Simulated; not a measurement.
Q: These are the eigenvalues of the occupied orbitals of an atom or ion with whole-number occupations (hartree). All-electron calculation, scalar-relativistic Kohn-Sham, r2SCAN, spin-polarised, spherical densities, finite nucleus; meta-GGA in the generalised Kohn-Sham scheme; Fermi nuclear charge, rms radius of each element as measured or else 0.836 A^(1/3) + 0.57 fm. Program: a radial shooting solver on a logarithmic mesh with Libxc functionals.

1s up: -5379.949
1s down: -5379.943
2s up: -1046.243
2s down: -1046.242
2p up: -837.0846
2p down: -837.0811
3s up: -273.1792
3s down: -273.1698
3p up: -216.1732
3p down: -216.1628
3d up: -173.5841
3d down: -173.5753
4s up: -74.31192
4s down: -74.30380
4p up: -55.71899
4p down: -55.71256
4d up: -39.40583
4d down: -39.39814
4f up: -23.04009
4f down: -23.02883
5s up: -18.00813
5s down: -17.97437
5p up: -12.07519
5p down: -12.03816
5d up: -6.46279
5d down: -6.41931
6s up: -3.48531
6s down: -3.37360
6p up: -2.06863
6p down: -1.95158
5f up: -1.35310
5f down: -1.28762
6f up: -0.26885

Which element is it, and in what charge state? The configuration may be excited. Open shells, if any, are filled with parallel spins first.

A: Z = 101, mendelevium, charge +2: Md2+ in [Hg] 5f13 6p4 6f2. The list shows which subshells hold electrons but not how many an open one holds; the 1s level, -5379.9 hartree, gives Z - s = 103.7 by -(Z - s)^2/2, which with screening and relativity narrows Z to a few neighbours, and the depths of the outer levels then fix element, charge and occupations together.

Time and hardware: the calculation behind this took 0.32 s of wall time on one thread of Arm Neoverse V2. The host was shared with other jobs.
